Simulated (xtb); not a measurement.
The multiplicity was assumed; other spin states weren't computed.

Species: Zn2O2 cluster started as a rhombus (charge 0, multiplicity 1).

All values below come from GFN2-xTB in xtb.

```
xtb start.xyz --ohess tight --gfn 2 --chrg 0 --uhf 0 --iterations 400

# start.xyz
4

Zn     1.215000    -0.007100    -0.000800
O     -0.013400     1.364000     0.007800
Zn    -1.217800     0.005100    -0.013400
O      0.016300    -1.362100     0.006500
```

Output:

```
[...]
          :  max. iterations                   400          :
          :  Hamiltonian                  GFN2-xTB          :
          :  restarted?                      false          :
          :  GBSA solvation                  false          :
          :  PC potential                    false          :
          :  electronic temp.          300.0000000     K    :
          :  accuracy                    1.0000000          :
          :  -> integral cutoff          0.2500000E+02      :
          :  -> integral neglect         0.1000000E-07      :
          :  -> SCF convergence          0.1000000E-05 Eh   :
          :  -> wf. convergence          0.1000000E-03 e    :
          :  Broyden damping             0.4000000          :
          :  net charge                          0          :
          :  unpaired electrons                  0          :
          ...................................................

 iter      E             dE          RMSdq      gap      omega  full diag
   1     -9.1602719 -0.916027E+01  0.721E-05    1.56       0.0  T
   2     -9.1602719  0.136051E-10  0.702E-05    1.56     712.7  T
   3     -9.1602719 -0.252776E-11  0.657E-05    1.56     761.2  T

   *** convergence criteria satisfied after 3 iterations ***

         #    Occupation            Energy/Eh            Energy/eV
      -------------------------------------------------------------
         1        2.0000           -0.7047632             -19.1776
         2        2.0000           -0.6841932             -18.6178
         3        2.0000           -0.5675867             -15.4448
         4        2.0000           -0.5535359             -15.0625
         5        2.0000           -0.5003458             -13.6151
         6        2.0000           -0.4965658             -13.5122
         7        2.0000           -0.4705963             -12.8056
         8        2.0000           -0.4564635             -12.4210 (HOMO)
         9                         -0.3991701             -10.8620 (LUMO)
        10                         -0.3466152              -9.4319
        11                         -0.1154323              -3.1411
        12                         -0.1138606              -3.0983
        13                          0.0668056               1.8179
       ...                                ...                  ...
        16                          1.0898854              29.6573
      -------------------------------------------------------------
                  HL-Gap            0.0572935 Eh            1.5590 eV
             Fermi-level           -0.4278168 Eh          -11.6415 eV


         :::::::::::::::::::::::::::::::::::::::::::::::::::::
         ::                     SUMMARY                     ::
         :::::::::::::::::::::::::::::::::::::::::::::::::::::
         :: total energy              -9.153439418491 Eh    ::
         :: gradient norm              0.000089060217 Eh/a0 ::
         :: HOMO-LUMO gap              1.559034713162 eV    ::
         ::.................................................::
         :: SCC energy                -9.160271899363 Eh    ::
         :: -> isotropic ES            0.173032718623 Eh    ::
         :: -> anisotropic ES          0.001873495401 Eh    ::
         :: -> anisotropic XC         -0.003324274333 Eh    ::
         :: -> dispersion             -0.002288596735 Eh    ::
         :: repulsion energy           0.006832480872 Eh    ::
         :: add. restraining           0.000000000000 Eh    ::
         :: total charge               0.000000000000 e     ::
         :::::::::::::::::::::::::::::::::::::::::::::::::::::

           -------------------------------------------------
          |                Numerical Hessian                |
           -------------------------------------------------
step length          :   0.00500
SCC accuracy         :   0.30000
Hessian scale factor :   1.00000
frozen atoms in %    :   0.00000    0
RMS gradient         :   0.00009
estimated CPU  time      0.00 min
estimated wall time      0.00 min

writing file <hessian>.

 projected vibrational frequencies (cm⁻¹)
eigval :       -0.00    -0.00    -0.00     0.00     0.00     0.00
eigval :      178.52   227.46   231.65   370.78   425.37   510.92
           -------------------------------------------------
          |                Property Printout                |
           -------------------------------------------------

    * Orbital Energies and Occupations

         #    Occupation            Energy/Eh            Energy/eV
      -------------------------------------------------------------
         1        2.0000           -0.7047632             -19.1776
         2        2.0000           -0.6841932             -18.6178
         3        2.0000           -0.5675867             -15.4448
         4        2.0000           -0.5535359             -15.0625
         5        2.0000           -0.5003458             -13.6151
         6        2.0000           -0.4965658             -13.5122
         7        2.0000           -0.4705963             -12.8056
         8        2.0000           -0.4564635             -12.4210 (HOMO)
         9                         -0.3991701             -10.8620 (LUMO)
        10                         -0.3466152              -9.4319
        11                         -0.1154323              -3.1411
        12                         -0.1138606              -3.0983
        13                          0.0668055               1.8179
        14                          0.1301838               3.5425
        15                          0.1792663               4.8781
        16                          1.0898854              29.6573
      -------------------------------------------------------------
                  HL-Gap            0.0572934 Eh            1.5590 eV
             Fermi-level           -0.4278168 Eh          -11.6415 eV

     #   Z          covCN         q      C6AA      α(0)
     1  30 Zn       2.396     0.431   119.846    21.385
     2   8 O        1.458    -0.431    21.641     6.270
Molecule has the following symmetry elements: (i) 3*(C2) 3*(sigma)
It seems to be the D2h point group
     3  30 Zn       2.396     0.431   119.846    21.385
     4   8 O        1.458    -0.431    21.641     6.270

 Mol. C6AA /au·bohr⁶  :        949.728496
 Mol. C8AA /au·bohr⁸  :      54350.309787
 Mol. α(0) /au        :         55.309913

Wiberg/Mayer (AO) data.
largest (>0.10) Wiberg bond orders for each atom

 ---------------------------------------------------------------------------
     #   Z sym  total        # sym  WBO       # sym  WBO       # sym  WBO
 ---------------------------------------------------------------------------
     1  30 Zn   1.700 --     4 O    0.834     2 O    0.834
     2   8 O    2.241 --     3 Zn   0.834     1 Zn   0.834     4 O    0.573
     3  30 Zn   1.700 --     2 O    0.834     4 O    0.834
     4   8 O    2.241 --     3 Zn   0.834     1 Zn   0.834     2 O    0.573
 ---------------------------------------------------------------------------

Topologies differ in total number of bonds
Writing topology from bond orders to xtbtopo.mol

molecular dipole:
                 x           y           z       tot (Debye)
 q only:        0.000       0.000       0.000
   full:        0.000       0.000       0.000       0.001
molecular quadrupole (traceless):
                xx          xy          yy          xz          yz          zz
 q only:        7.410       0.059      -7.966       0.036      -0.004       0.556
  q+dip:        8.083       0.068      -9.718       0.033      -0.006       1.634
   full:       11.383       0.094     -13.259       0.049      -0.008       1.876

           -------------------------------------------------
          |                Geometry Summary                 |
           -------------------------------------------------

      molecular mass/u    :      162.7543749
   center of mass at/Å    :        0.0000728      -0.0000077       0.0000425
  moments of inertia/u·Å² :        0.5912377E+02   0.1943419E+03   0.2534657E+03
rotational constants/cm⁻¹ :        0.2851245E+00   0.8674213E-01   0.6650854E-01

 * 5 selected distances

     #   Z          #   Z                                           value/Å
     1  30 Zn       2   8 O                                       1.8259924
     1  30 Zn       3  30 Zn                                      2.4382776 (max)
     2   8 O        3  30 Zn                                      1.8257649 (min)
     1  30 Zn       4   8 O                                       1.8260600
     3  30 Zn       4   8 O                                       1.8258650

 * 2 distinct bonds (by element types)

   Z      Z             #   av. dist./Å        max./Å        min./Å
   8 O   30 Zn          4     1.8259205     1.8260600     1.8257649
  30 Zn  30 Zn          1     2.4382776     2.4382776     2.4382776

           -------------------------------------------------
          |               Frequency Printout                |
           -------------------------------------------------
 projected vibrational frequencies (cm⁻¹)
eigval :       -0.00    -0.00    -0.00     0.00     0.00     0.00
eigval :      178.52   227.46   231.65   370.78   425.37   510.92
 reduced masses (amu)
   1: 22.52   2: 55.61   3: 58.53   4: 56.73   5: 54.70   6: 54.15   7: 25.71   8: 27.52
   9: 63.41  10: 25.71  11: 25.71  12: 17.97
 IR intensities (km·mol⁻¹)
   1:  0.00   2:  0.00   3:  0.00   4:  0.00   5:  0.00   6:  0.00   7: 79.15   8:  0.00
   9:  0.00  10: 19.49  11: 73.15  12:  0.00
 Raman intensities (Ä⁴*amu⁻¹)
   1:  0.00   2:  0.00   3:  0.00   4:  0.00   5:  0.00   6:  0.00   7:  0.00   8:  0.00
   9:  0.00  10:  0.00  11:  0.00  12:  0.00
 output can be read by thermo (or use thermo option).
 writing <g98.out> molden fake output.
 recommended (thermochemical) frequency scaling factor: 1.0
           -------------------------------------------------
          |             Thermodynamic Functions             |
           -------------------------------------------------

d2h symmetry found (for desy threshold:  0.10E+00) used in thermo

          ...................................................
          :                      SETUP                      :
          :.................................................:
          :  # frequencies                           6      :
          :  # imaginary freq.                       0      :
          :  linear?                             false      :
          :  only rotor calc.                    false      :
          :  symmetry                              d2h      :
          :  rotational number                       4      :
          :  scaling factor                  1.0000000      :
          :  rotor cutoff                   50.0000000 cm⁻¹ :
          :  imag. cutoff                  -20.0000000 cm⁻¹ :
          :.................................................:

    mode    ω/cm⁻¹     T·S(HO)/kcal·mol⁻¹    T·S(FR)/kcal·mol⁻¹   T·S(vib)
   ------------------------------------------------------------------------
       1    178.52    -0.69882 ( 99.39%)    -0.67937 (  0.61%)    -0.69870
       2    227.46    -0.56616 ( 99.77%)    -0.60763 (  0.23%)    -0.56626
       3    231.65    -0.55639 ( 99.78%)    -0.60223 (  0.22%)    -0.55649
   ------------------------------------------------------------------------

   temp. (K)  partition function   enthalpy   heat capacity  entropy
                                   cal/mol     cal/K/mol   cal/K/mol   J/K/mol
 298.15  VIB   5.81                 1548.381      9.625      8.692
         ROT  0.326E+05              888.752      2.981     23.632
         INT  0.189E+06             2437.134     12.605     32.324
         TR   0.201E+28             1481.254      4.968     41.151
         TOT                        3918.3874    17.5736    73.4749   307.4189

       T/K    H(0)-H(T)+PV         H(T)/Eh          T*S/Eh         G(T)/Eh
   ------------------------------------------------------------------------
    298.15    0.624435E-02    0.106747E-01    0.349103E-01   -0.242356E-01
   ------------------------------------------------------------------------

         :::::::::::::::::::::::::::::::::::::::::::::::::::::
         ::                  THERMODYNAMIC                  ::
         :::::::::::::::::::::::::::::::::::::::::::::::::::::
         :: total free energy          -9.177675023478 Eh   ::
         ::.................................................::
         :: total energy               -9.153439418405 Eh   ::
         :: zero point energy           0.004430337440 Eh   ::
         :: G(RRHO) w/o ZPVE           -0.028665942513 Eh   ::
         :: G(RRHO) contrib.           -0.024235605073 Eh   ::
         :::::::::::::::::::::::::::::::::::::::::::::::::::::

optimized geometry written to: xtbopt.xyz

           -------------------------------------------------
          | TOTAL ENERGY               -9.153439418405 Eh   |
          | TOTAL ENTHALPY             -9.142764733112 Eh   |
          | TOTAL FREE ENERGY          -9.177675023478 Eh   |
          | GRADIENT NORM               0.000088857830 Eh/α |
          | HOMO-LUMO GAP               1.559033510826 eV   |
           -------------------------------------------------

------------------------------------------------------------------------
```

Cost: very roughly 0.09 core-seconds.
